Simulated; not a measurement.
All-electron atom: V3+ in [Ar] 4p2 (not the ground configuration). Method: scalar-relativistic Kohn-Sham, PBEsol, spin-polarised, spherical densities, finite nucleus; open shells are filled with parallel spins first; Fermi nuclear charge, rms radius 3.6002 fm; computed with a radial shooting solver on a logarithmic mesh with Libxc functionals.

Normalised radial functions P(r) = r R(r), r in bohr:

```
   r/bohr * 3p down, o 4p up (the largest magnitude, 1.04, reaches the edge; | marks zero, & curves that meet)
 0.006225                             &
  0.00914                             &
  0.01353                             o*
  0.02002                             o*
  0.02963                             |o*
  0.04384                             | o *
  0.06489                             |  o    *
  0.09603                             |    o      *
   0.1421                             |     o        *
   0.2103                             |    o        *
   0.3113                             |o  *
   0.4606                *      o     |
   0.6817  *                o         |
    1.009  *                      o   |
    1.493               *             |        o
     2.21                         *   |                  o
     3.27                             *             o
     4.84                             *   o
    7.163                             &
```

3p down: eigenvalue -93.816 eV, 1 radial node at r = 0.347 bohr, <r> = 0.951 bohr, 90 % of the charge inside 1.44 bohr. 4p up: eigenvalue -28.133 eV, 2 radial nodes at r = 0.335, 1.16 bohr, <r> = 2.56 bohr, 90 % of the charge inside 3.68 bohr.

The run behind this needed 0.11 s (wall time) on one thread (processor not recorded).
